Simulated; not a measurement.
Reactions of `[NH2][GaH2]`.

Gas-phase electronic energies from the program, PBE0-D4/def2-TZVP geometries. CCSD(T)/CBS is the MP2 limit (def2-TZVPP, def2-QZVPP) plus CCSD(T) − MP2 in def2-TZVPP, frozen cores. This one scheme is used for every species. Functionals use def2-TZVPP. Elements past krypton have def2 core potentials. For Ga, Sb outer-core shells are correlated without core-valence functions, which leaves a few kJ/mol of doubt a bond. Scalar relativity is left out up to krypton. Each species was taken in one conformer, which may not be the lowest. Close contacts that the SMILES don't draw, and that count in the energies: Ga···S 2.62 Å in `S[CH2][GaH2]`.

| reaction | CCSD(T)/CBS(def2) (kJ/mol) |
| --- | --- |
| `[NH2][GaH2]` + `CNC` → `C[N](C)[GaH2]` + NH₃ | ? |
| `[NH2][GaH2]` + `O=[C]([AlH2])O[SiH3]` → `[NH2][GaH][AlH2]` + `O=CO[SiH3]` | -28 |
| `[NH2][GaH2]` + PH₃ → `[PH2][GaH2]` + NH₃ | 6 |
| `[NH2][GaH2]` + CH₃SH → `S[CH2][GaH2]` + NH₃ | 51 |
| `[NH2][GaH2]` + `[CH3][AlH2]` → `[AlH2][CH2][GaH2]` + NH₃ | ? |
| `[NH2][GaH2]` + `[OH][SbH2]` → `[GaH2][O][SbH2]` + NH₃ | -25 |
| `[NH2][GaH2]` + `O[SiH](S)Cl` → `S[SiH](Cl)[O][GaH2]` + NH₃ | -38 |
| `[NH2][GaH2]` + `SCCS` → `S[CH2][GaH2]` + `NCS` | 102 |

(1) Fill in the missing values. (Best estimate.)

Largest T1 diagnostic: 0.016, for `O=[C]([AlH2])O[SiH3]`.

## Answers

(1) Computed: `[NH2][GaH2]` + `CNC` → `C[N](C)[GaH2]` + NH₃: -5.5 kJ/mol; `[NH2][GaH2]` + `[CH3][AlH2]` → `[AlH2][CH2][GaH2]` + NH₃: +38.4 kJ/mol.

Wall times of runs on species here (4 to 12 atoms): PBE0-D4/def2-TZVPP single point (19 runs), 0.35 to 4.9 s each; PBE0-D4/def2-TZVP vibrational analysis (17 runs), 7.5 s to 2.8 min each. They ran on 2 to 4 threads of various AMD EPYC, Arm Neoverse and Intel Xeon processors (where recorded). Some hosts were shared, and the program was a development build.
